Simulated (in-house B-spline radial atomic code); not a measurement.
Ionisation energies along the 75-electron series, configuration [Xe] 4f14 5d7, as differences of self-consistent energies. Dirac energy differences include first-order Breit, QED and recoil terms. NIST's values go from ground level to ground level; the uncertainty of those that are theory runs from under 0.1 % in few-electron ions to several per cent in heavy many-electron ones. Computed with an all-electron radial atomic-structure program (B-spline basis): Dirac-Hartree-Fock, average of the configuration, finite nuclei.

```
  ion  configuration after  ionisation energy (eV)  IE/(q+1)² (eV)  Breit and QED recoil part (eV)  tabulated value (eV)  computed minus tabulated (eV)
At10+        [Xe] 4f14 5d6                   193.5          1.5995                       -0.038274                 192.1                            1.4
Rn11+        [Xe] 4f14 5d6                   220.3          1.5298                       -0.050557                   218                            2.3
Fr12+        [Xe] 4f14 5d6                   248.3          1.4692                       -0.064155                   245                            3.3
Ra13+        [Xe] 4f14 5d6                   277.5           1.416                       -0.079093                   274                            3.5
Ac14+        [Xe] 4f14 5d6                   308.0           1.369                       -0.095389                   305                            3.0
Th15+        [Xe] 4f14 5d6                   339.7          1.3271                        -0.11309                   336                            3.7
Pa16+        [Xe] 4f14 5d6                   372.7          1.2895                        -0.13219                   369                            3.7
 U17+        [Xe] 4f14 5d6                   406.8          1.2555                        -0.15276                   402                            4.8
Np18+        [Xe] 4f14 5d6                   442.1          1.2247                        -0.17479                   438                            4.1
Pu19+        [Xe] 4f14 5d6                   478.6          1.1966                        -0.19836                   474                            4.6
Am20+        [Xe] 4f14 5d6                   516.3          1.1708                        -0.22348                   511                            5.3
Cm21+        [Xe] 4f14 5d6                   555.2          1.1471                        -0.25015                   550                            5.2
Bk22+        [Xe] 4f14 5d6                   595.3          1.1253                        -0.27846                   590                            5.3
Cf23+        [Xe] 4f14 5d6                   636.5          1.1051                        -0.30842                   630                            6.5
Es24+        [Xe] 4f14 5d6                   678.9          1.0863                        -0.34008                   672                            6.9
Fm25+        [Xe] 4f14 5d6                   722.5          1.0688                        -0.37346                   716                            6.5
Md26+        [Xe] 4f14 5d6                   767.3          1.0525                        -0.40861                   760                            7.3
No27+        [Xe] 4f14 5d6                   813.2          1.0372                        -0.44557                   805                            8.2
Lr28+        [Xe] 4f14 5d6                   860.3          1.0229                        -0.48436                   852                            8.3
```

Where a p, d or f electron is removed, the computed value is a mean over both j, so part of the spin-orbit splitting enters the gap to the tabulated one, beside averaging over terms, missing correlation and the tabulated value's own uncertainty.

Run times: 38 timed runs behind this took 0.84 to 4 s of wall time each (median 1.3 s), on one thread (processor not recorded).
